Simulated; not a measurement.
The bohrium ion Bh10+ is in [Hg] 5f13 6p4. Method: scalar-relativistic Kohn-Sham, PBEsol, spin-polarised, spherical densities, finite nucleus; Fermi nuclear charge, rms radius of each element as measured or else 0.836 A^(1/3) + 0.57 fm; computed with a radial shooting solver on a logarithmic mesh with Libxc functionals. Open shells are filled with parallel spins first. One electron is removed from 6p, 5d, 5f, 6s in turn, with full relaxation. Which removal costs least, and what does each cost?

Answer. 6p 189.49 eV; 5f 197.15 eV; 6s 251.69 eV; 5d 370.50 eV. The 6p electron leaves first.

Timing: 5 timed runs behind this took 0.25 to 0.26 s of wall time each (median 0.26 s), on one thread (processor not recorded).
